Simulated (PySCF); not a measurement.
# Dipole moment and polarisability of 3-methylpyridazine

Species: 3-methylpyridazine, C5H6N2.
Geometry (GFN2-xTB, normal-mode sample at 600 K, Å), atoms numbered from 1 in this order:
```xyz
13
C5H6N2 angstrom
C      2.0905    0.0934   -0.1266
C      0.6051    0.1191   -0.1840
C     -0.2555   -0.6307    0.6193
C     -1.6611   -0.4975    0.5643
C     -1.9958    0.4795   -0.3838
N     -1.1695    1.0948   -1.1293
N      0.1310    0.9548   -1.0629
H      2.3458    0.7357    0.9039
H      2.3975    0.7567   -0.9237
H      2.4553   -0.9559   -0.0580
H      0.3850   -1.4213    1.2033
H     -2.3240   -1.0358    1.1601
H     -3.0109    0.8904   -0.5602
```

Level: CAM-B3LYP/def2-SVPD (PySCF), static field, nuclei fixed, core orbitals frozen in the response. The polarisability tensor in these axes (au):

```
x    91.66  -1.37   1.41
y    -1.37  60.12 -12.98
z     1.41 -12.98  60.69
```

Give the principal values, the mean and the anisotropy Δα = √{½[(α1 − α2)² + (α2 − α3)² + (α1 − α3)²]}.

Principal values 47.42, 73.17 and 91.87 au; mean 70.82 au = 10.49 Å³ = 11.68 × 10⁻⁴⁰ C²·m²/J; Δα = 38.65 au (55 % of the mean).

What is the dipole moment, and where does it point?

(-0.12, -2.60, 2.90) D, 3.90 D in size, pointing from the negative to the positive side. Measured along this direction, the outermost atoms are N6 and N7 at the negative end and H11 at the positive end.

Estimate the molar refractivity from the static electronic polarisability.

Lorentz–Lorenz: R = (4π/3)N_A α = 2.5225 cm³/(mol·Å³) × 10.49 Å³ = 26.5 cm³/mol, in the limit of long wavelengths.

In a dilute gas of rigid molecules at 500 K, how does the orientational term μ²/3kT compare with the electronic polarisability?

In Gaussian units μ²/3kT = 73.49 Å³ against 10.49 Å³, a ratio of 7.00; the Debye molar polarisation (4π/3)N_A(α + μ²/3kT) is 211.9 cm³/mol, leaving out the vibrational part.

Give the principal axes and the span of the nuclei along them.

Largest value along (0.99, -0.07, 0.08), where the nuclei span 5.61 Å; middle along (-0.11, -0.70, 0.71), 3.24 Å; least along (0.00, 0.71, 0.70), 1.88 Å. The response follows the extents in order.

This is a thermally displaced structure (GFN2-xTB, normal-mode sample at 600 K), isolated molecule.

Cost: the TDDFT CAM-B3LYP/def2-SVPD run behind this (13 atoms in its input) took 20 s of wall time on one thread (processor not recorded).
